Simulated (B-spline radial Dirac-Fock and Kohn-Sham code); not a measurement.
# Photoemission from Fm at 2180 eV, detector at θ = 30°, φ = 0°

System: neutral fermium, [Rn] 5f12 7s2. Level of theory: Dirac-Hartree-Slater photoionisation with a Latter tail; cross sections with all multipoles, angular parameters from the dipole term and its interference with E2; a radial finite-basis atomic code. Thresholds are orbital energies of the model. For linearly polarised light dσ/dΩ = σ/(4π) [1 + β P₂(cos θ) + (δ + γ cos²θ) sin θ cos φ], with θ from the polarisation vector and φ the angle between the beam and the projection of the electron momentum on the plane normal to the polarisation. The dipole factor is 1 + βP₂ and the non-dipole term is the rest of the bracket. Open shells are filled statistically over j.

```
subshell  threshold (eV)  σ (kb)     β      γ       δ  dipole factor  non-dipole term  dσ/dΩ (kb/sr)
      4s          1925.9    16.6  1.19   1.10   0.015          1.743           +0.418           2.85
   4p1/2          1739.4    14.3  0.52   0.55   0.170          1.327           +0.292           1.84
   4p3/2          1359.2    73.3  0.90   0.43   0.056          1.563           +0.189           10.2
   4d3/2          1061.4     106  0.75   0.12   0.027          1.470           +0.060           12.9
   4d5/2           993.5     157  1.08   0.07   0.017          1.675           +0.036           21.4
   4f5/2           599.6     164  0.98   0.08   0.068          1.615           +0.062           21.9
   4f7/2           580.6     206  1.00   0.09   0.070          1.624           +0.069           27.8
      5s           445.9    6.51  1.44   0.79   0.001          1.902           +0.296           1.14
   5p1/2           367.9    6.04  1.39   0.73  -0.016          1.869           +0.266           1.03
   5p3/2           268.7    21.7  1.32   0.30  -0.005          1.823           +0.109           3.34
   5d3/2           153.4    23.8  1.13   0.01   0.001          1.707           +0.004           3.24
   5d5/2           138.6    34.0  1.36  -0.03   0.003          1.849           -0.009           4.98
   5f5/2           11.57    14.2  1.12   0.16   0.065          1.701           +0.093           2.03
   5f7/2            9.40    17.3  1.12   0.18   0.066          1.700           +0.100           2.48
      6s           64.30    1.42  1.49   0.72   0.000          1.930           +0.271          0.250
   6p1/2           40.70    1.13  1.48   0.64  -0.021          1.922           +0.229          0.193
   6p3/2           25.15    3.21  1.37   0.26  -0.008          1.857           +0.092          0.498
      7s            5.63   0.107  1.49   0.71  -0.001          1.934           +0.267         0.0188
```

Values without a named source are computed, but for edge energies of neutral atoms, which are taken from tables.
